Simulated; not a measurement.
Coulomb parameter of the 5f shell of neutral americium in the model configuration [Rn] 5f6 7s2 7p1, as a second difference U = [E(n + 0.25) + E(n - 0.25) - 2 E(n)] / (0.25)^2 with all orbitals relaxed. "Bare": the charge of the atom changes with n. "Screened": the 7p shell takes up the change at fixed total charge, which measures U(5f,5f) + U(7p,7p) - 2 U(5f,7p). All-electron calculation, scalar-relativistic Kohn-Sham, PBE, spin-unpolarised, spherical densities, point nucleus. Program: a radial shooting solver on a logarithmic mesh with Libxc functionals.

case                     configuration  E - E(n) (eV)
start                 [Rn] 5f6 7s2 7p1          0.000
bare +0.25         [Rn] 5f6.25 7s2 7p1         -1.829
bare -0.25         [Rn] 5f5.75 7s2 7p1          2.506
screened +0.25  [Rn] 5f6.25 7s2 7p0.75         -1.504
screened -0.25  [Rn] 5f5.75 7s2 7p1.25          1.845

U(bare) = 10.821 eV, U(screened by 7p) = 5.459 eV, against the Slater integral F0(5f,5f) = 19.658 eV with frozen orbitals. The step up makes a negative ion, whose loosely bound charge lowers the bare value.

Cost: 5 timed runs behind this took 0.17 s of wall time each, on one thread (processor not recorded).
